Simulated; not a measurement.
Gas-phase electronic energies from the program, PBE0-D4/def2-TZVP geometries. CCSD(T)/CBS adds triple-zeta CCSD(T) − MP2 to the extrapolated MP2 energy (def2 sets, frozen cores). Functionals use def2-TZVPP. B3LYP here is the variant with VWN-RPA as its local correlation; programs differ in this. def2 core potentials past Kr. For Te outer-core shells are correlated without core-valence functions, which leaves a few kJ/mol of doubt a bond. Each species was taken in one conformer, which may not be the lowest.

Consider the formal exchange of groups at a B–O bond: `CCOB(O)O` + `O=C[TeH]` → `OB(O)[TeH]` + `CCOC=O`.

| level | ΔE (kcal/mol) |
| --- | --- |
| PBE-D4 | 9.3 |
| r2SCAN-D4 | 10.0 |
| B3LYP-D4 | 11.4 |
| ωB97X-V | 7.6 |
| r2SCAN | 10.0 |
| PBE0 | 8.6 |
| B3LYP | 12.0 |
| SCS-MP2/def2-TZVPP | 9.6 |

**Question.** What does CCSD(T)/CBS give? (Estimate.)

**Answer.** The calculation gave: +9.8 kcal/mol. The listed levels differ from it by -0.5, 0.2, 1.6, -2.2, 0.2, -1.2, 2.2, -0.2 kcal/mol.

Largest T1 diagnostic among the species: 0.016.

From PBE to PBE0 (25 % exact exchange), in def2-TZVPP and without D4, ΔE moves by −1.0 kcal/mol.

CCSD(T)/CBS has its own doubt, a few kJ/mol and more with outer-core shells, so smaller differences from it don't rank the levels.

Wall-clock times of runs on species here (5 to 13 atoms): PBE-D4/def2-TZVPP single point (4 runs), 1.4 to 3 s each on 2 to 4 threads, plus one NVIDIA H100 GPU for one of the runs; PBE0-D4/def2-TZVP vibrational analysis (2 runs), 34 to 92 s each on 2 threads. They ran on AMD EPYC 7R13 or Arm Neoverse V2 (where recorded). Some hosts and some GPUs were shared with other jobs. The program was a development build.
